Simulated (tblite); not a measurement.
Compound: C₄H₄F₃O₃ (doublet state).
Atom-mapped SMILES: `[F:1][C:2]([F:3])[O:4][C@:5]1([F:6])[CH2:7][O:8][CH2:9][O:10]1` (hydrogens: H11, H12 on C7; H13, H14 on C9)

Computed with GFN2-xTB (tblite), gas phase: L-BFGS steps from a force-field or distance-geometry start until the largest atomic force falls under 0.01 eV/Å.

Geometry at step 21:
```
atom  x, y, z in Å
F1      3.6202   -0.1070   -0.4759
C2      2.3781    0.3559   -0.5795
F3      2.3155    1.5872   -0.0851
O4      1.4664   -0.5482   -0.1226
C5      0.2451   -0.0729    0.2754
F6      0.4131    0.6235    1.4599
C7     -0.7701   -1.1988    0.4819
O8     -1.9944   -0.5892    0.1616
C9     -1.7309    0.6356   -0.4793
O10    -0.3355    0.7629   -0.6370
H11    -0.5289   -2.0179   -0.2048
H12    -0.7760   -1.5464    1.5138
H13    -2.1216    1.4595    0.1373
H14    -2.1816    0.6553   -1.4779
```

Problem. What forces act on the atoms?

Solution. 
```
atom  Fx (eV/Å)  Fy (eV/Å)  Fz (eV/Å)
  F1      0.045     -0.092     -0.028
  C2      0.089      0.060      0.021
  F3     -0.010      0.099     -0.026
  O4     -0.011      0.000     -0.062
  C5      0.010      0.129      0.072
  F6      0.068     -0.067      0.119
  C7      0.006     -0.016      0.049
  O8      0.012     -0.047     -0.052
  C9     -0.044      0.012     -0.043
 O10     -0.020     -0.017     -0.084
 H11     -0.043     -0.044      0.001
 H12     -0.054     -0.047      0.063
 H13     -0.011      0.000     -0.012
 H14     -0.037      0.029     -0.017
```

The largest, 0.15 eV/Å, acts on F6 (C5 within 3 % of it); the rms over all components is 0.053 eV/Å. The forces sum to zero within rounding, as they must for an isolated molecule in no field.

Problem. Give the force on F6 in Eh/bohr and in nN.

Solution. 0.153 eV/Å ÷ 51.422 = 0.00297 Eh/bohr, and 0.153 eV/Å × 1.602 = 0.24 nN.

Problem. How far is this geometry from the end of the optimisation?

Solution. 0.182 eV above it, and 0.742 Å rms away after alignment. The bonds farthest from their final lengths, with half the difference of the two atoms' forces along the bond (positive lengthens):

```json
{"bond": "O4–C5", "now (Å)": "1.370", "final (Å)": "1.420", "force along bond (eV/Å)": "+0.03"}
{"bond": "C2–O4", "now (Å)": "1.363", "final (Å)": "1.321", "force along bond (eV/Å)": "+0.04"}
{"bond": "O8–C9", "now (Å)": "1.407", "final (Å)": "1.391", "force along bond (eV/Å)": "+0.02"}
{"bond": "C5–F6", "now (Å)": "1.384", "final (Å)": "1.369", "force along bond (eV/Å)": "-0.03"}
{"bond": "C5–C7", "now (Å)": "1.530", "final (Å)": "1.543", "force along bond (eV/Å)": "+0.05"}
{"bond": "C2–F3", "now (Å)": "1.328", "final (Å)": "1.339", "force along bond (eV/Å)": "+0.01"}
```

The angle farthest from its final value is F1–C2–O4, 111.6° against 118.8°.

Of the 6 listed bonds off by 0.010 Å or more, this force points towards the final length in 4.

The cost below is that of the whole relaxation. On an AMD EPYC with one thread, shared host, this took 3.5 s wall, 2.8 s CPU.
